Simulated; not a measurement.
Species: Md4+. Configuration: [Rn] 5f11.

All-electron calculation, Dirac Kohn-Sham, revPBE, spin-unpolarised, spherical densities, point nucleus; open shells fill j = l - 1/2 first. Program: a radial shooting solver on a logarithmic mesh with Libxc functionals.

Energy parts (hartree):
| part | energy |
|---|---|
| total | -35855.5172 |
| kinetic | 46886.8229 |
| electron-nucleus | -95182.5571 |
| Hartree | 13012.0174 |
| exchange-correlation | -571.8003 |

Orbitals (lengths in bohr, moments of r in powers of bohr):
orbital  occ.  eigenvalue (hartree)       <r^4>
1s1/2       2             -5376.201   1.161e-07
2s1/2       2             -1042.922  0.00001496
2p1/2       2             -1007.818   8.314e-06
2p3/2       4             -781.0827  0.00001881
3s1/2       2             -272.0542   0.0005326
3p1/2       2             -256.2596   0.0004446
3p3/2       4             -202.7371   0.0008033
3d3/2       4             -179.0082   0.0004958
3d5/2       6             -168.8319   0.0005826
4s1/2       2             -74.17593     0.01034
4p1/2       2             -66.90061     0.01030
4p3/2       4             -52.30411     0.01736
4d3/2       4             -41.14706     0.01725
4d5/2       6             -38.57734     0.01976
4f5/2       6             -23.87707     0.01815
4f7/2       8             -23.15890     0.01935
5s1/2       2             -18.45493      0.1665
5p1/2       2             -15.44898      0.1919
5p3/2       4             -11.63240      0.3270
5d3/2       4              -7.30930      0.4935
5d5/2       6              -6.74520      0.5750
5f5/2       6              -1.96389       2.554
5f7/2       5              -1.87627       2.867
6s1/2       2              -3.94462       3.682
6p1/2       2              -3.01587       5.519
6p3/2       4              -2.36121       10.45

The highest occupied level is 5f7/2 at -51.056 eV. For comparison, the ionisation energy in NIST's Atomic Spectra Database is 54 eV (theoretical). In exact Kohn-Sham theory the highest level is minus the ionisation energy, but local and semilocal functionals leave it too shallow, through self-interaction and a potential that decays too fast; potentials with the right tail come closer. The density falls to 0.001 e/bohr^3 at r = 3.15 bohr. Summed over all electrons, <r^2> = 44.04 bohr^2, which gives a Langevin (diamagnetic) susceptibility term of -34.9 x 10^-6 cm^3/mol.

Beside tabulated values, note that spin-unpolarised runs miss the spin-polarisation part of the exchange energy of open shells.

Run time: the calculation behind this took 0.23 s (wall time) on one thread of Arm Neoverse V1. The host was shared, so the time is rough.
